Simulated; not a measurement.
Reactions of `CCB(Cl)Br`.

Isolated molecules relaxed with PBE0-D4/def2-TZVP; ΔE leaves out vibrations. CBS: MP2 limit from def2 TZ/QZ plus the TZ coupled-cluster correction, frozen cores. This one scheme is used for every species, atoms too. Functionals use def2-TZVPP. B3LYP here is the variant with VWN-RPA as its local correlation; programs differ in this. No spin–orbit coupling; open shells (•) take unrestricted orbitals. Spin–orbit coupling would lower the free atoms: a little for B, C, Cl; clearly for Br. Elements past krypton have def2 core potentials. For Br, Ge, In outer-core shells are correlated without core-valence functions, so the limit isn't a true one: a few kJ/mol of doubt a bond, and 10 to 20 or more in all where bonds break to atoms. Scalar relativity is left out up to krypton. One conformer a species, not always the lowest.

```csv
reaction,ωB97X-V (kJ/mol),B3LYP-D4 (kJ/mol),CCSD(T)/CBS(def2) (kJ/mol)
`CCB(Cl)Br` → `CB(Cl)Br` + `[CH2]` (triplet),439,420,429
`CCB(Cl)Br` → `CC[B]Br`• + Cl•,518,499,519
`CCB(Cl)Br` + H₂O → `CCB(O)Br` + HCl,-46,-46,-41
`CCB(Cl)Br` → B• + Br• + 2 C• + Cl• + 5 H•,3766,3753,3760
`CCB(Cl)Br` + `NCS` → `CCNCS` + `ClBBr`,61,61,64
`CCB(Cl)Br` + `[OH][In]([OH])[Br]` → `C[O][In]([OH])[Br]` + `CB(Cl)Br`,52,48,56
`CCB(Cl)Br` + `[Cl][GeH2][Cl]` → `CCB(Cl)Cl` + `[Cl][GeH2][Br]`,-18,-19,-15
`CCB(Cl)Br` + HCl → `CCB(Cl)Cl` + HBr,-12,-12,-6
`CCB(Cl)Br` → `ClBBr` + `C=C`,167,148,155
`CCB(Cl)Br` + `CCO` → `CCOCC` + `ClBBr`,74,73,79
```

Largest T1 diagnostic: 0.015, for `C[O][In]([OH])[Br]`.

Wall times of runs on species here (2 to 15 atoms): PBE0-D4/def2-TZVPP single point (19 runs), 0.2 to 6 s each; PBE0-D4/def2-TZVP vibrational analysis (16 runs), 0.8 s to 3.1 min each. They ran on 2 to 4 threads of various AMD EPYC, Arm Neoverse and Intel Xeon processors (where recorded). Some hosts were shared, so the times are rough. The program was a development build.
